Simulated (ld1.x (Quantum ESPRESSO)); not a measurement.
**Pseudopotential generation for Ir (Z = 77): ultrasoft, PBE, scalar-relativistic.**

ld1.x (Quantum ESPRESSO) 7.5 input, shortened:

```
&input
   title='Ir', zed=77., rel=1, dft='PBE', iswitch=3,
   config='[Xe] 4f14 5d7 6s1.5 6p0.5'
 /
 &inputp
   pseudotype=3, tm=.true., lloc=-2, rcloc=1.40,
   nlcc=.false.
 /
6
5S  1  0   2.00   0.00  0.45  0.50  0.0
6S  2  0   1.50   0.00  0.45  0.50  0.0
5P  2  1   6.00   0.00  1.75  1.85  0.0
6P  3  1   0.50   0.00  1.75  1.85  0.0
5D  3  2   7.00   0.00  1.10  1.50  0.0
5D  3  2   0.00   2.20  1.10  1.50  0.0
 &test
   configts(1)='5s2 5p6 5d7 6s1.5 6p0.5'
 /
```

All-electron outer shells of the reference configuration (PBE, scalar-relativistic, ld1.x):

```json
{"shell": "4d", "level (eV)": "-291.98", "outermost node (bohr)": "0.21", "outermost maximum (bohr)": "0.42"}
{"shell": "5s", "level (eV)": "-98.99", "outermost node (bohr)": "0.50", "outermost maximum (bohr)": "0.89"}
{"shell": "4f", "level (eV)": "-63.18", "outermost node (bohr)": "–", "outermost maximum (bohr)": "0.39"}
{"shell": "5p", "level (eV)": "-55.71", "outermost node (bohr)": "0.54", "outermost maximum (bohr)": "1.01"}
{"shell": "5d", "level (eV)": "-8.09", "outermost node (bohr)": "0.59", "outermost maximum (bohr)": "1.29"}
{"shell": "6s", "level (eV)": "-7.03", "outermost node (bohr)": "1.17", "outermost maximum (bohr)": "2.38"}
{"shell": "6p", "level (eV)": "-1.71", "outermost node (bohr)": "1.39", "outermost maximum (bohr)": "3.38"}
```

**Question.** Does this generation succeed?

**Answer.** No. ld1.x (Quantum ESPRESSO) 7.5 stopped with "chargeps: negative rho": the pseudo-density turned negative during the self-consistent test, most likely because a state had been found with a wrong node count and its wave set to zero before. The 5s radius of 0.45 bohr lies inside the outermost node of the all-electron wave at 0.50 bohr. Before that it printed "Warning: n=1, l=0 expected 0 nodes, found 1".

Timing: the calculation behind this lasted 0.71 s of wall time on one thread (processor not recorded).
